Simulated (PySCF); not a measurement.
Isomers of C5H8N2O, one GFN2-xTB conformer each. Single-point energies are computed at PBE0/pcSseg-1 (PySCF, gas phase, no added dispersion term), electronic only.

```csv
SMILES,GFN2-xTB relative energy (kcal/mol)
COc1cncn1C,0.0
C=C/N=C/CC(N)=O,33.6
```

Conformers: `[CH3:1][O:2][c:3]1[cH:4][n:5][cH:6][n:7]1[CH3:8]` with C1–O2–C3–C4 -1°; `[CH2:1]=[CH:2]/[N:3]=[CH:4]/[CH2:5][C:6]([NH2:7])=[O:8]` with C1–C2–N3–C4 -179°, N3–C4–C5–C6 -57°, C4–C5–C6–N7 53°, C5–C6–N7–H -16° and -174°.

Task: What does PBE0/pcSseg-1 give for the same structures?

Result: 
```tsv
SMILES	PBE0/pcSseg-1 E (Eh)	PBE0/pcSseg-1 (kcal/mol)	GFN2-xTB (kcal/mol)	point group
C=C/N=C/CC(N)=O	-379.57530	0.0	33.6	C1
COc1cncn1C	-379.57157	2.3	0.0	–
```

GFN2-xTB puts COc1cncn1C lowest instead. As drawn, the lower has a C=O bond, a C=N bond and an N–H bond, which the higher lacks; the higher has an aromatic ring, which the lower lacks. Neighbours under 2.5 kcal/mol apart (C=C/N=C/CC(N)=O and COc1cncn1C) can change places with a better method, another conformer or zero-point energy.

Task: Which frontier levels, dipoles and rotational constants go with these structures?

Result: 
| SMILES | HOMO (eV, PBE0/pcSseg-1) | LUMO (eV) | dipole (D) | A, B, C (MHz) |
| --- | --- | --- | --- | --- |
| C=C/N=C/CC(N)=O | -7.04 | -1.57 | 3.77 | 5268, 1048, 917.6 |
| COc1cncn1C | -5.93 | 1.06 | 3.57 | 3425, 1997, 1282 |

Of two timed runs behind this (PBE0/pcSseg-1 NMR shielding; inputs of 16 atoms), the shorter took 23 s of wall time and the longer 34 s, on one thread of AMD EPYC 7R43 or Arm Neoverse V1. The hosts were shared, so the times are rough.
